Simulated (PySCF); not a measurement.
Caution: the restricted solution is unstable towards spin-unrestricted or complex orbitals, so a lower solution exists.

C2H3NSi, SMILES `[C]([N+]#[C-])[SiH3]` (charge 0, multiplicity 1)

Level of theory: PBE0-D3(BJ)/def2-TZVP run with PySCF.

The HOMO is -6.73 eV, the dipole moment is 2.66 D and the LUMO is -4.20 eV. The HOMO–LUMO gap is 2.52 eV. The total energy is -421.8481 Ha and the cost is roughly 30 core-seconds.

Bonded distances (Å): C1–N2 1.204, N2–C3 1.284, C3–Si4 1.882, Si4–H5 1.484, Si4–H6 1.484, Si4–H7 1.488. Bond angles (°): C1–N2–C3 175.1, N2–C3–Si4 120.3, C3–Si4–H5 103.5, C3–Si4–H6 103.5, C3–Si4–H7 117.0, H5–Si4–H6 110.3, H5–Si4–H7 111.0, H6–Si4–H7 111.1.
